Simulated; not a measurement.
Harmonic frequencies (cm⁻¹) at PBE0-D4/def2-TZVP from the program: 170, 257, 341, 506, 765, 810, 896, 960, 2278.

Which molecule is it?
A. `I[CH]I`•
B. `F[SiH](F)[S]`•
C. `O=C=[N][GeH][Cl]`•
D. `[OH][In][Br]`•

B.

Wall times of runs on species here: PBE0-D4/def2-TZVP vibrational analysis (4 runs), 55 s to 2.3 min each. They ran on 2 to 4 threads (processor not recorded). Development build of the program.
